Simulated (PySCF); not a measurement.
Isomers of C3H8OSi.

All values: PBE0/6-31G (PySCF) at PBE0-D3(BJ)/def2-SVP geometries, gas phase, one conformer each.

(1) Rank by HOMO–LUMO gap, highest first.
A. `[CH3:1]/[CH:2]=[CH:3]/[O:4][SiH3:5]` with C2–C3–O4–Si5 -2°
B. `[CH3:1][SiH2:2][C:3]([CH3:4])=[O:5]` with C1–Si2–C3–C4 168°
C. `[CH3:1][O:2][SiH:3]1[CH2:4][CH2:5]1` with C1–O2–Si3–C4 -143°
D. `[CH2:1]=[C:2]([CH3:3])[O:4][SiH3:5]` with C1–C2–O4–Si5 -2°

(2) Rank by the lowest Hirshfeld charge on any atom, highest value first.
A. `[CH3:1]/[CH:2]=[CH:3]/[O:4][SiH3:5]` with C2–C3–O4–Si5 -2°
B. `[CH3:1][SiH2:2][C:3]([CH3:4])=[O:5]` with C1–Si2–C3–C4 168°
C. `[CH3:1][O:2][SiH:3]1[CH2:4][CH2:5]1` with C1–O2–Si3–C4 -143°

(3) Rank by dipole moment, lowest first.
A. `[CH2:1]=[C:2]([CH3:3])[O:4][SiH3:5]` with C1–C2–O4–Si5 -2°
B. `[CH3:1][SiH2:2][C:3]([CH3:4])=[O:5]` with C1–Si2–C3–C4 168°
C. `[CH3:1]/[CH:2]=[CH:3]/[O:4][SiH3:5]` with C2–C3–O4–Si5 -2°
D. `[CH3:1][O:2][SiH:3]1[CH2:4][CH2:5]1` with C1–O2–Si3–C4 -143°

## Answers

(1) C (7.93 eV), D (7.01 eV), A (6.86 eV), B (5.85 eV).

(2) B (-0.225 e), A (-0.236 e), C (-0.263 e).

(3) A (0.59 D), C (1.25 D), D (1.42 D), B (2.02 D).

All values together:

```csv
SMILES,μ (D),HOMO (eV),LUMO (eV),lowest IAO charge (e),highest IAO charge (e),lowest Hirshfeld charge (e),highest Hirshfeld charge (e)
C/C=C/O[SiH3],1.25,-6.27,0.58,-0.536 (O),+0.674 (Si),-0.236 (O),+0.384 (Si)
C[SiH2]C(C)=O,2.02,-6.60,-0.75,-0.698 (C),+0.554 (Si),-0.225 (O),+0.289 (Si)
C=C(C)O[SiH3],0.59,-6.44,0.57,-0.544 (O),+0.675 (Si),-0.234 (O),+0.384 (Si)
CO[SiH]1CC1,1.42,-6.71,1.21,-0.583 (O),+0.910 (Si),-0.263 (O),+0.357 (Si)
```

Conformers: `[CH3:1]/[CH:2]=[CH:3]/[O:4][SiH3:5]` with C2–C3–O4–Si5 -2°; `[CH3:1][SiH2:2][C:3]([CH3:4])=[O:5]` with C1–Si2–C3–C4 168°; `[CH2:1]=[C:2]([CH3:3])[O:4][SiH3:5]` with C1–C2–O4–Si5 -2°; `[CH3:1][O:2][SiH:3]1[CH2:4][CH2:5]1` with C1–O2–Si3–C4 -143°.

Time and hardware: 4 timed runs behind this (PBE0/6-31G NMR shielding; inputs of 13 atoms) took 4.4 to 5.2 s of wall time each, on one thread of Arm Neoverse V1 or Arm Neoverse V2. The hosts were shared with other jobs.
